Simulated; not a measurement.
Program: an electronic-structure code. Geometries: PBE0-D4/def2-TZVP. ΔE: electronic, gas phase. CCSD(T)/CBS is the MP2 limit (def2-TZVPP, def2-QZVPP) plus CCSD(T) − MP2 in def2-TZVPP, frozen cores. This one scheme is used for every species. Functionals use def2-TZVPP. B3LYP here is the variant with VWN-RPA as its local correlation; programs differ in this. Each species was taken in one conformer, which may not be the lowest.

Reaction (substitution at a C–Si bond): `CC[SiH2]SC` + NH₃ → `CCN` + `CS[SiH3]`

| level | ΔE (kcal/mol) | difference from CCSD(T)/CBS |
| --- | --- | --- |
| PBE0-D4 | 17.1 | -0.5 |
| B3LYP-D4 | 16.7 | -0.9 |
| ωB97X-V | 16.0 | -1.6 |
| B2PLYP | 15.8 | -1.8 |
| PBE | 15.4 | -2.2 |
| r2SCAN | 16.7 | -0.9 |
| B3LYP | 14.3 | -3.3 |
| CCSD/def2-TZVPP | 16.3 | -1.3 |
| HF/def2-QZVPP | 12.6 | -5.0 |
| CCSD/CBS(def2) | 17.0 | -0.6 |
| CCSD(T)/CBS | 17.6 | 0 |

Largest T1 diagnostic among the species: 0.010.

In def2-TZVPP, CCSD(T) changes the Hartree–Fock value by +4.2 kcal/mol (the triples alone add +0.6 kcal/mol) and MP2 changes it by +5.8 kcal/mol. The D4 term adds +2.3 kcal/mol with B3LYP and +1.4 kcal/mol with PBE0; it sums over pairs of atoms, weighted by their polarisabilities, and B3LYP, whose exchange is more repulsive, gets the larger term.

CCSD(T)/CBS has its own doubt, a few kJ/mol and more with outer-core shells, so smaller differences from it don't rank the levels.

Wall times of runs on species here (4 to 15 atoms): PBE0-D4/def2-TZVPP single point (4 runs), 0.46 to 2.3 s each on 2 to 4 threads, plus one NVIDIA H100 GPU for one of the runs; PBE0-D4/def2-TZVP vibrational analysis (3 runs), 7.5 to 47 s each on 2 to 4 threads. They ran on AMD EPYC 7R13 or Arm Neoverse V2 (where recorded). Some hosts and some GPUs were shared, so the times are rough. The program was a development build.
